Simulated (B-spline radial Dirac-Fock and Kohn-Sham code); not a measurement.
# Subshell photoionisation cross sections of Bh⁴⁺ against photon energy

System: bohrium as Bh⁴⁺, configuration [Rn] 5f14 6d3 (predicted ground configuration).

The run's input, task.json:

```json
{"items": [{
  "Z": 107,
  "q": 4,
  "cfg": [[1, 0, 2], [2, 0, 2], [2, 1, 6], [3, 0, 2], [3, 1, 6], [3, 2, 10], [4, 0, 2], [4, 1, 6], [4, 2, 10], [4, 3, 14], [5, 0, 2], [5, 1, 6], [5, 2, 10], [5, 3, 14], [6, 0, 2], [6, 1, 6], [6, 2, 3]],
  "A": 270,
  "rrms": 5.9733,
  "do": ["binding", "quiet", "photo", "scan"],
  "hv": [82.0, 100, 110.0, 300, 600, 800, 1400.0, 1710.0, 2000, 4000, 5770.0, 6780.0, 14900.0, 40000, 80000, 152000.0]
}]}
```

Command: `python xray_run.py task.json out`

The computed values come from a radial atomic solver: a relativistic central-field model (Hartree-Slater potential of the initial state, Latter tail, multipole expansion of the photon field, Dirac-Fock thresholds). Values are in kb per electron; a dash marks an energy below the computed threshold. Values for outer subshells far above threshold carry numerical ripple of a few per cent.

```tsv
hν (eV)	1s	2p3/2	3p1/2	4f5/2	5d5/2
300	–	–	–	–	44.3
600	–	–	–	–	29.0
800	–	–	–	–	25.8
1400	–	–	–	121	14.7
1710	–	–	–	75.8	11.0
2000	–	–	–	50.5	8.63
4000	–	–	–	6.42	2.28
5770	–	–	–	1.88	1.00
6780	–	–	–	1.06	0.676
14900	–	–	2.35	0.0535	0.0776
40000	–	0.987	0.353	0.000856	0.00318
80000	–	0.126	0.0695	4.15e-05	0.000269
152000	–	0.0176	0.0138	2.58e-06	2.60e-05
```

At 152000 eV the multipoles beyond E1 give 44.5 % of 2p3/2, 32.6 % of 3p1/2, 81.2 % of 4f5/2, 65.4 % of 5d5/2.
